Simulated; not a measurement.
Isomers of C3H6BCl, relaxed with PBE0-D4/def2-TZVP; electronic energies, one conformer each and not always the lowest. Functionals use def2-TZVPP; CBS adds triple-zeta CCSD(T) − MP2 to the MP2 limit of def2-TZVPP and def2-QZVPP.

**Question.** Order them by energy at frozen-core CCSD(T)/CBS, lowest first. (Best estimate.)
A. `CB/C=C/Cl`
B. `C=CB(C)Cl`
C. `ClC1BCC1`
D. `B/C=C/CCl`
E. `B/C(C)=C/Cl`
F. `C[C@@H]1B[C@H]1Cl`
G. `C/C=C\BCl`

**Answer.** B (0.0 kJ/mol), G (38.6 kJ/mol), A (150.4 kJ/mol), E (186.4 kJ/mol), D (200.2 kJ/mol), C (208.7 kJ/mol), F (272.1 kJ/mol).

**Question.** How do HF/CBS(def2), MP2/CBS(def2), ωB97M-V, PBE-D4 place them (kJ/mol, against `C=CB(C)Cl`)? (An estimate is asked.)

**Answer.** The calculation gave: 
```
             isomer  HF/CBS(def2)  MP2/CBS(def2)  ωB97M-V  PBE-D4
         `ClC1BCC1`         241.8          202.9    202.1   194.1
        `C/C=C\BCl`          33.0           38.8     38.6    33.4
        `CB/C=C/Cl`         153.0          151.9    149.4   138.2
        `B/C=C/CCl`         188.8          203.8    202.4   199.7
`C[C@@H]1B[C@H]1Cl`         284.3          267.6    263.5   254.3
      `B/C(C)=C/Cl`         192.5          185.2    187.0   174.9
```

Wall times of runs on species here (11 atoms): PBE-D4/def2-TZVPP single point (7 runs), 1.6 to 2.6 s each; PBE0-D4/def2-TZVP vibrational analysis (2 runs), 1.8 to 2 min each. They ran on 4 threads of various Arm Neoverse and Intel Xeon processors. The hosts were shared, and the program was a development build.
